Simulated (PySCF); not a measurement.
Species: C₄H₉FGe.
SMILES: `C[C@@H]1[GeH2][CH2][C@@H]1F`

The closed-shell ground state was solved at several levels (PySCF, density fitting, gas phase). Geometry: GFN2-xTB, one conformer, isolated molecule. The calculation is non-relativistic and has no spin–orbit coupling, an omission that weighs most on germanium.

| level | basis functions | total energy (Eh) | HOMO (eV) | LUMO (eV) | gap (eV) | dipole (D) |
| --- | --- | --- | --- | --- | --- | --- |
| PBE0/pcSseg-1 | 171 | -2333.8613 | -7.75 | 0.39 | 8.14 | 1.70 |
| B3LYP/def2-SVPD | 213 | -2334.2677 | -7.52 | -0.15 | 7.37 | 1.77 |

**Question.** What might PBE0/def2-SVPD (213 basis functions) give for the same quantities?

**Answer.** Total energy -2333.6756 Eh, HOMO -7.71 eV, LUMO 0.11 eV, gap 7.82 eV, dipole 1.75 D.

**Question.** Over all these levels, which gives the widest orbital gap and which the narrowest?

**Answer.** PBE0/pcSseg-1 (global hybrid, 25 % exact exchange) has the widest, 8.14 eV, and B3LYP/def2-SVPD (global hybrid, 20 % exact exchange) the narrowest, 7.37 eV. Functional and basis both differ between the two, so the spread mixes both effects.

**Question.** How far do the dipole and the HOMO energy spread over the levels?

**Answer.** The dipole runs from 1.70 to 1.77 D (mean 1.74 D) and the HOMO from -7.75 to -7.52 eV.

Wall time of the runs with 15 atoms in the input: PBE0/pcSseg-1 NMR shielding, 46 s; TDDFT PBE0/def2-SVPD, 68 s; TDDFT B3LYP/def2-SVPD, 72 s. They ran on one thread of Arm Neoverse N1. Each time covers all that its run computed. The hosts were shared, so the times are rough.
